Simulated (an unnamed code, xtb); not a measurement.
**C3HAlNa: 3 structures ranked**

3 gas-phase structures of C3HAlNa, found in a search over its isomers (lower ones may exist). Each was relaxed with GFN2-xTB:

A. `[Na][Al]1[C]C=[C]1`, a doublet
B. a doublet given by its coordinates
C. a doublet given by its coordinates

C (Å):

```xyz
6

C    -1.4127   -0.4495    2.8704
C    -1.0574   -1.4019    2.0799
C    -0.6242   -1.6919    0.8120
Al   -0.8631    0.2858    0.8725
Na   -1.7151    1.7395    3.0363
H    -0.4026   -2.6991    0.4738
```

Close contacts (Å): C1–C2 1.29, C1–Al4 2.20, C1–Na5 2.22, C2–C3 1.37, C2–Al4 2.08, C3–Al4 1.99, Al4–Na5 2.74, C3–H6 1.09.

B (Å):

```xyz
6

C    -0.4440   -0.9361   -0.9124
C    -0.6973    0.2213   -0.3587
C    -0.3540    0.9594    0.7306
Al    0.8125   -0.6890    0.7783
Na    1.2413    0.0878   -1.8704
H    -0.8300    1.8986    1.0028
```

Close contacts (Å): C1–C2 1.31, C1–Al4 2.12, C1–Na5 2.19, C2–C3 1.36, C2–Al4 2.10, C2–Na5 2.46, C3–Al4 2.02, Al4–Na5 2.79, C3–H6 1.09.

Question: Which do you expect lowest at r2SCAN-D4/def2-SVP, and how would the others follow?

Answer: Calculated order at r2SCAN-D4/def2-SVP: C (0.0), B (14.0), A (49.7) kcal/mol.

Energies above the lowest of each column, in kcal/mol:

| structure | GFN2-xTB | HF/STO-3G | r2SCAN-D4/def2-SVP |
| --- | --- | --- | --- |
| C | 0.0 | 0.0 | 0.0 |
| B | 1.6 | 17.1 | 14.0 |
| A | 18.8 | 61.2 | 49.7 |

Every level run on C puts it lowest or level with the lowest. Some further structures that were screened fall inside this span and aren't listed. No reliable frequencies are at hand for these structures. Open shells are spin-unrestricted, some with notable spin contamination.

Programs: unnamed code, xtb 6.7.1 (Pople sets with spherical d functions).

Wall-clock times with 6 atoms in the input: unnamed code (11 runs), 0.34 to 89 s each. They ran on one thread of Intel Xeon 6975P-C (Granite Rapids). The hosts were shared, so the times are rough. The unnamed code was a development build.
